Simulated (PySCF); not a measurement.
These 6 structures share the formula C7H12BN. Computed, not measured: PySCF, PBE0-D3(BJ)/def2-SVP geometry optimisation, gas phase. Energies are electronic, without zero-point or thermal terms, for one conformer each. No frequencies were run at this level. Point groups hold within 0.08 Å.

**Question.** Rank from lowest to highest electronic energy at this level (kJ/mol).
A. `[BH3-][n+]1cccc(C)c1C`
B. `[BH3-:1][n+:2]1[cH:3][cH:4][cH:5][c:6]([CH2:7][CH3:8])[cH:9]1` with C5–C6–C7–C8 89°
C. `[N:1]#[C:2][CH2:3][B:4]1[CH2:5][CH2:6][CH2:7][CH2:8][CH2:9]1` with C2–C3–B4–C5 -12°, C3–B4–C5–C6 -160°, B4–C5–C6–C7 -40°, C5–C6–C7–C8 59°, C6–C7–C8–C9 -60°
D. `[CH3:1][CH:2]1[CH2:3][CH2:4][B:5]([C:6]#[N:7])[CH2:8][CH2:9]1` with C1–C2–C3–C4 176°, C2–C3–C4–B5 40°, C3–C4–B5–C6 166°, C4–B5–C8–C9 20°
E. `[BH3-:1][n+:2]1[cH:3][cH:4][c:5]([CH2:6][CH3:7])[cH:8][cH:9]1` with C4–C5–C6–C7 90°
F. `CB(C)C1=CC=CN1C`

**Answer.** F (0.0), D (14.3), A (16.3), C (28.1), E (33.5), B (36.2).

As drawn, the highest has a B–N bond, which the lowest lacks. Neighbours about 10 kJ/mol apart or less (CC1CCB(C#N)CC1 and [BH3-][n+]1cccc(C)c1C; N#CCB1CCCCC1 and [BH3-][n+]1ccc(CC)cc1; [BH3-][n+]1ccc(CC)cc1 and [BH3-][n+]1cccc(CC)c1) can change places with a better method, another conformer or zero-point energy.

```json
{"SMILES": "CB(C)c1cccn1C", "E (Eh)": "-352.92176", "E rel (kJ/mol)": "0.0", "dipole (D)": "2.15", "point group": "Cs", "A, B, C (MHz)": "2445, 1401, 905.9"}
{"SMILES": "CC1CCB(C#N)CC1", "E (Eh)": "-352.91633", "E rel (kJ/mol)": "14.3", "dipole (D)": "3.78", "point group": "Cs", "A, B, C (MHz)": "4063, 876.0, 748.7"}
{"SMILES": "[BH3-][n+]1cccc(C)c1C", "E (Eh)": "-352.91554", "E rel (kJ/mol)": "16.3", "dipole (D)": "6.34", "point group": "Cs", "A, B, C (MHz)": "2279, 1748, 1010"}
{"SMILES": "N#CCB1CCCCC1", "E (Eh)": "-352.91107", "E rel (kJ/mol)": "28.1", "dipole (D)": "4.18", "point group": "C1", "A, B, C (MHz)": "3420, 912.7, 751.1"}
{"SMILES": "[BH3-][n+]1ccc(CC)cc1", "E (Eh)": "-352.90899", "E rel (kJ/mol)": "33.5", "dipole (D)": "7.55", "point group": "near Cs", "A, B, C (MHz)": "4453, 945.3, 843.1"}
{"SMILES": "[BH3-][n+]1cccc(CC)c1", "E (Eh)": "-352.90795", "E rel (kJ/mol)": "36.2", "dipole (D)": "7.02", "point group": "C1", "A, B, C (MHz)": "2883, 1165, 896.2"}
```

**Question.** As an exercise, what shares would exp(−E/RT) give at 500 K from these electronic energies alone (no entropy, no degeneracies)?

**Answer.** RT = 4.157 kJ/mol: CB(C)c1cccn1C 94.9 %, CC1CCB(C#N)CC1 3.1 %, [BH3-][n+]1cccc(C)c1C 1.9 %, N#CCB1CCCCC1 0.1 %, [BH3-][n+]1ccc(CC)cc1 under 0.1 %, [BH3-][n+]1cccc(CC)c1 under 0.1 %.

Timing: 6 timed runs behind this (PBE0-D3(BJ)/def2-SVP geometry optimisation; inputs of 21 atoms) needed 54 s to 14 min of wall time each (median 1.8 min), on one thread of various Arm Neoverse and Intel Xeon processors. The hosts were shared with other jobs.
